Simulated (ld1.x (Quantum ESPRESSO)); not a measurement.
## Scattering properties, TM semilocal potential for thorium (Th)

```
Element                 : Th (Z = 90)
Generator               : ld1.x (Quantum ESPRESSO) 7.5
Type                    : norm-conserving Troullier–Martins (semilocal form)
Functional              : PBE
Relativity              : scalar-relativistic
Frozen core             : [Rn]
Valence charge          : 4
Reference configuration : 5f0 6d2 7s2 7p0
Partial waves           : 7p (bound, empty): rc 3.15 bohr; 6d (bound): rc 3.00 bohr; 5f (bound, empty): rc 1.35 bohr; 7s (bound): rc 3.45 bohr
Local potential         : the s channel
Core correction         : a·sin(br)/r model core inside 0.70 bohr
```

The phase is arctan(r·u′/u) with u = r·R(r), unwrapped; energies in Ry, scanned from -2 to 5 Ry. A pole is an energy at which the radial function vanishes at the test radius. The pseudo phase is shifted by a multiple of π to meet the all-electron one at the reference energy, and phase errors are pseudo minus all-electron; the curves can meet again beyond the range given. Levels narrower than the energy grid can be missing from the lists of poles.

Q: For each channel, where are the poles, and over which energies does the pseudopotential scatter like the atom?

A:

| channel | radius (bohr) | reference energy (Ry) | poles, all-electron | poles, pseudo | unbroken range about the reference energy with phases within 0.05 rad | phase error 1 Ry above the reference energy (rad) |
| --- | --- | --- | --- | --- | --- | --- |
| s | 3.74 | -0.32 | 0.89 | 0.78, 3.43 | below 1.3 | -0.019 |
| p | 3.74 | -0.09 | -1.66, 2.03 | 0.11, 3.36 | -1.1 to 0.0 | -2.716 |
| d | 3.74 | -0.23 | 0.20, 3.87 | 0.20, 3.60 | below 1.4 | -0.006 |
| f | 3.74 | -0.28 | -0.23, 2.40 | -0.23, 2.41 | below 4.2 | +0.001 |

Phases in the f channel:

```tsv
E (Ry)	all-electron	pseudo
-2.00	1.393	1.393
-1.76	1.383	1.383
-1.52	1.370	1.370
-1.28	1.354	1.354
-1.04	1.333	1.333
-0.80	1.302	1.302
-0.56	1.237	1.237
-0.32	0.185	0.187
-0.08	-1.784	-1.784
0.16	-1.892	-1.892
0.40	-2.005	-2.005
0.64	-2.206	-2.205
0.88	-2.697	-2.695
1.12	-3.671	-3.668
1.36	-4.243	-4.242
1.60	-4.466	-4.465
1.84	-4.578	-4.577
2.08	-4.647	-4.647
2.32	-4.697	-4.697
2.56	-4.739	-4.738
2.80	-4.777	-4.776
3.04	-4.817	-4.816
3.28	-4.866	-4.864
3.52	-4.933	-4.931
3.76	-5.048	-5.043
4.00	-5.311	-5.297
4.24	-6.160	-6.111
4.48	-7.181	-7.158
4.72	-7.506	-7.498
4.96	-7.635	-7.630
```

The calculation behind this needed 2.3 s of wall time on one thread (processor not recorded).
